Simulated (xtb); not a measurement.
C4H5 (SMILES C=C1[CH]C1), doublet, geometry from GFN2-xTB, atoms displaced at random by about 0.06 Å a coordinate; GFN2-xTB (xtb 6.7.1).

This input is right and runs as meant.

Here is a job for xtb.
```
$ xtb mol.xyz --gfn 2 --chrg 0 --uhf 1 --opt --json

# file mol.xyz
9

C     -0.05104405    -0.03600526     0.22316659
C      0.16318217    -0.66606683    -0.89124519
C     -0.01530871     0.73099554    -0.95684694
C     -0.14460948    -0.10678770     1.57772324
H      0.43611108    -1.54233855    -1.53075333
H      0.74425840     1.41062048    -1.16010865
H     -0.97501607     1.15424600    -1.41601088
H      0.05469132    -0.87013475     2.12131871
H     -0.32079183     0.85586748     2.06846705
```

It converges to -10.95915 Eh.

Edit:
```diff
-$ xtb mol.xyz --gfn 2 --chrg 0 --uhf 1 --opt --json
+$ xtb mol.xyz --gfn 2 --chrg 0 --uhf 1 --opt --cycles 2 --json
```

Problem. What happens when this is run?

Solution. --cycles 2 stops the optimiser early. The run doesn't converge: `*** FAILED TO CONVERGE GEOMETRY OPTIMIZATION IN 2 ITERATIONS ***`.

Edit:
```diff
-$ xtb mol.xyz --gfn 2 --chrg 0 --uhf 1 --opt --json
+$ xtb mol.xyz --gfn 2 --chrg 0 --uhf 1 --opt --solvent --json
```

Problem. What does the program do after this edit?

Solution. An option is misspelt. The program ignores the option; the run is otherwise unchanged.

Edit:
```diff
-$ xtb mol.xyz --gfn 2 --chrg 0 --uhf 1 --opt --json
+$ xtb mol.xyz --gfn 3 --chrg 0 --uhf 1 --opt --json
```

Problem. Predict the outcome of the edited job.

Solution. --gfn 3 names no method. The program accepts it and gives the same energy as the correct input, -10.95915 Eh, so here the slip does no harm.
